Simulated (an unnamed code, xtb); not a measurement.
## Relative energy of two structures of C2H7B2+

Structure a: `BC[B+]C`, a singlet. Structure b: a singlet given by its coordinates. Both are isolated ions in the gas phase, relaxed with B3LYP-D3(BJ)/def2-SVP; the shapes shown needn't be the lowest conformers.

a (Å):

```yaml
atoms:
  - { symbol: C, position_ang: [-0.3483, 0.7055, -0.0459] }
  - { symbol: C, position_ang: [0.5696, -0.0199, 2.6574] }
  - { symbol: B, position_ang: [-1.4041, -0.3923, -0.5823] }
  - { symbol: B, position_ang: [0.1302, 0.3783, 1.2991] }
  - { symbol: H, position_ang: [-1.2821, -1.5417, -0.2604] }
  - { symbol: H, position_ang: [-2.2589, -0.0168, -1.3305] }
  - { symbol: H, position_ang: [-0.6705, 1.7543, -0.1734] }
  - { symbol: H, position_ang: [0.5142, 0.5236, -0.7363] }
  - { symbol: H, position_ang: [1.4158, 0.6051, 3.0006] }
  - { symbol: H, position_ang: [-0.2669, 0.0862, 3.3762] }
  - { symbol: H, position_ang: [0.8903, -1.0809, 2.6544] }
```

b (Å):

```xyz
11

C    -1.2319    0.2274   -0.7476
C    -1.8855   -0.4972   -2.0069
B     0.4309    0.3104   -1.0050
B    -0.3942   -0.3739   -2.1418
H     0.3136    0.6817   -2.4116
H     1.3856    0.7225   -0.4363
H    -1.5653    1.2705   -0.6670
H    -1.3545   -0.3684    0.1666
H     0.5359   -1.0463   -1.5327
H    -2.5291    0.1466   -2.6142
H    -2.3202   -1.4773   -1.7883
```

Close contacts (Å): C1–C2 1.59, C1–B3 1.68, C1–B4 1.73, C2–B4 1.50, B3–B4 1.56, C1–H7 1.10, C1–H8 1.10, C2–H10 1.09, C2–H11 1.09, B3–H5 1.46, B3–H6 1.19, B3–H9 1.46, B4–H5 1.30, B4–H9 1.30.

Q: Estimate E(b) − E(a) at the level CCSD(T)/def2-SVP + ΔMP2/def2-TZVPP.

A: Calculated at CCSD(T)/def2-SVP + ΔMP2/def2-TZVPP: E(b) − E(a) = +0.411 eV, so structure a lies lower.

The same difference at several levels:

```tsv
level	geometry	E(b) − E(a) (eV)	departure from the last row (eV)	job, with rough time for the two
B3LYP-D3(BJ)/def2-SVP	B3LYP-D3(BJ)/def2-SVP	+0.614	+0.204	optimisation, 51 s
HF/def2-SVP	B3LYP-D3(BJ)/def2-SVP	+1.319	+0.908	part of the CCSD(T) run
MP2/def2-SVP	B3LYP-D3(BJ)/def2-SVP	+0.320	−0.090	part of the CCSD(T) run
CCSD(T)/def2-SVP	B3LYP-D3(BJ)/def2-SVP	+0.392	−0.018	single point
CCSD(T)/def2-SVP + ΔMP2/def2-TZVPP	B3LYP-D3(BJ)/def2-SVP	+0.411		single point, 15 s
```

The levels shown agree on the order. The largest departure from CCSD(T)/def2-SVP + ΔMP2/def2-TZVPP is that of HF/def2-SVP, 0.908 eV. Levels run at GFN2-xTB geometries aren't shown. The last row adds to CCSD(T) the change of the MP2 difference between the two basis sets, here +0.018 eV.

With harmonic frequencies from B3LYP-D3(BJ)/def2-SVP (ideal gas, rigid rotor, one conformer each, 298.15 K, 1 atm): on the last row, ΔE + ΔZPE = +0.533 eV. A mode under 50 cm⁻¹ makes harmonic enthalpies and free energies unreliable, so none is given.

The correlated steps freeze 4 core orbitals. Run with the unnamed code; the last row on 2 threads of Arm Neoverse V1 on a shared host.

Hardware: 12 timed runs behind this (inputs of 11 atoms), on 2 threads of Arm Neoverse V1. The machines were shared, and the unnamed code was a development build.
